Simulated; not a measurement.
Species: Cs. Configuration: [Kr] 4d10 5s2 5p5.5 6s1 6p0.5 (fractional occupations, a model configuration). Method: Dirac Kohn-Sham, PBE, spin-unpolarised, spherical densities, finite nucleus; open shells are shared between the two j in proportion to 2j + 1; Fermi nuclear charge, rms radius 4.8041 fm; computed with a radial shooting solver on a logarithmic mesh with Libxc functionals.

Normalised radial functions P(r) = r R(r) (large component), r in bohr:

```
   r/bohr * 4d5/2, o 5p1/2, + 6p3/2 (the largest magnitude, 1.19, reaches the edge; | marks zero, & curves that meet)
 0.003305                             &
 0.003879                             &
 0.004552                             &
 0.005385                             &
 0.006319                             &
 0.007415                             &
 0.008702                             &o
  0.01021                             &o
  0.01198                             &o
  0.01406                             &o
  0.01664                             & o
  0.01952                             & o
  0.02291                             & o
  0.02688                             |& o
  0.03155                             |& o
  0.03702                             |&  o
  0.04345                             |+* o
  0.05139                             |+ *o
  0.06031                             |+  &
  0.07078                             |+  o *
  0.08306                             |+ o    *
  0.09747                             +o        *
   0.1144                             &           *
   0.1342                           o +             *
   0.1588                         o  +|              *
   0.1863                       o    +|              *
   0.2187                       o    +|             *
   0.2566                        o   +|         *
   0.3011                           o+|    *
   0.3534                           * +o
   0.4147                   *         |+   o
   0.4906           *                 | +     o
   0.5757     *                       | +      o
   0.6756  *                          | +    o
   0.7928  *                          |+ o
   0.9303     *                    o  +
    1.092          *         o      + |
    1.281               &          +  |
    1.516           o        *    +   |
    1.779           o            *+   |
    2.087            o             *+ |
    2.449               o            &|
    2.874                   o         * +
    3.373                       o     *   +
    3.958                         o   *     +
    4.682                           o *       +
    5.495                            o*        +
    6.448                             &        +
    7.567                             &        +
     8.88                             &      +
    10.42                             &    +
    12.23                             &  +
    14.47                             & +
    16.98                             &+
    19.92                             &
    23.38                             &
```

4d5/2: eigenvalue -76.277 eV, 1 radial node at r = 0.335 bohr, <r> = 0.841 bohr, 90 % of the charge inside 1.27 bohr. 5p1/2: eigenvalue -17.063 eV, 3 radial nodes at r = 0.110, 0.333, 0.866 bohr, <r> = 1.99 bohr, 90 % of the charge inside 2.92 bohr. 6p3/2: eigenvalue -1.239 eV, 4 radial nodes at r = 0.116, 0.346, 0.884, 2.57 bohr, <r> = 7.16 bohr, 90 % of the charge inside 10.6 bohr.

The calculation behind this took 0.13 s on one thread (processor not recorded).
